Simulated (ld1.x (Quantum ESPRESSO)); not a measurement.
Before and after: TM semilocal potential for plutonium (Pu)

```
Element                 : Pu (Z = 94)
Generator               : ld1.x (Quantum ESPRESSO) 7.5
Type                    : norm-conserving Troullier–Martins (semilocal form)
Functional              : LDA (PZ)
Relativity              : scalar-relativistic
Frozen core             : [Rn]
Valence charge          : 8
Reference configuration : 5f5 6d1 7s2 7p0
Partial waves           : 7p (bound, empty): rc 3.95 bohr; 6d (bound): rc 2.50 bohr; 5f (bound): rc 1.75 bohr; 7s (bound): rc 2.80 bohr
Local potential         : the s channel
Core correction         : a·sin(br)/r model core inside 1.10 bohr
```

All-electron outer shells of the reference configuration (LDA (PZ), scalar-relativistic, ld1.x):

| shell | level (eV) | outermost node (bohr) | outermost maximum (bohr) |
| --- | --- | --- | --- |
| 6s | -52.23 | 0.75 | 1.28 |
| 6p | -24.82 | 0.85 | 1.54 |
| 5f | -5.28 | 0.42 | 0.98 |
| 7s | -4.56 | 1.67 | 3.34 |
| 6d | -2.35 | 1.02 | 2.33 |
| 7p | -1.20 | 2.13 | 4.86 |

Change: all radii but the core radius scaled by about 0.86 (s 2.40, p 3.38, d 2.14, f 1.50 bohr).

Cutoffs: the cutoffs (Ry, on a coarse ladder) from which the occupation-weighted sum of valence levels, in a spherical-Bessel basis at the reference potential, stays within 10 and 1 mRy of its value at 400 Ry; they do not see the model core or the augmentation charge, which bear on the density cutoff. Errors are all-electron minus pseudo energies relative to the spin-unpolarised reference configuration.

Problem. How do hardness, ghosts and transferability respond?

Solution. The potential gets harder (100 Ry and 110 Ry → 110 Ry and 140 Ry); of the 9 tests that both files solve, the error grows in 2 and shrinks in 6 by more than 15 % and 0.3 meV (median size 345.3 → 272.4 meV); neither file shows a bound ghost at the reference potential, the only one tested. A smaller radius makes the pseudo-wave follow the all-electron one further in, where it bends more sharply, so more plane waves are needed. A semilocal file is local in each channel, so a ghost entry of none says nothing of the separable form that plane-wave codes build from it.

| quantity | base | changed |
| --- | --- | --- |
| cutoff, loose | 100 Ry | 110 Ry |
| cutoff, tight | 110 Ry | 140 Ry |
| loose cutoff by channel (10 mRy a level) | d 8 Ry, f 80 Ry, s 6 Ry | d 8 Ry, f 100 Ry, s 12 Ry |
| bound ghosts | none | none |
| error for 5f6 6d0 7s2 7p0, meV [ΔE -1.80 eV] | -317 | -216 |
| error for 5f6 6d0 7s1 7p0, meV [ΔE 4.78 eV] | -375 | -272 |
| error for 5f6 6d0 7s0 7p0, meV [ΔE 16.76 eV] | -458 | -298 |
| error for 5f6 6d0 7s1.5 7p0, meV [ΔE 0.84 eV] | -345 | -247 |
| error for 5f5 6d1 7s1 7p0, meV [ΔE 7.16 eV] | -8.7 | -2.3 |
| error for 5f6 6d0 7s0 7p2, meV [ΔE 4.73 eV] | -309 | -215 |
| error for 5f4 6d0 7s0 7p0, meV [ΔE 74.56 eV] | -1737 | -2007 |
| error for 5f5 6d1 7s2 7p0 (spin-polarised), meV [ΔE -3.47 eV] | +631 | +599 |
| error for 5f6 6d0 7s2 7p0 (spin-polarised), meV [ΔE -5.85 eV] | +280 | +361 |

Changed file: These tests converged, but a pseudo level misses the all-electron one widely, so the file describes the atom poorly there or has found another state: 5f4 6d0 7s0 7p0: empty 7s by 9.2 eV (a node warning on the way).

Timing: of two timed runs behind this, the shorter took 3.7 s of wall time and the longer 3.8 s, on one thread (processor not recorded).
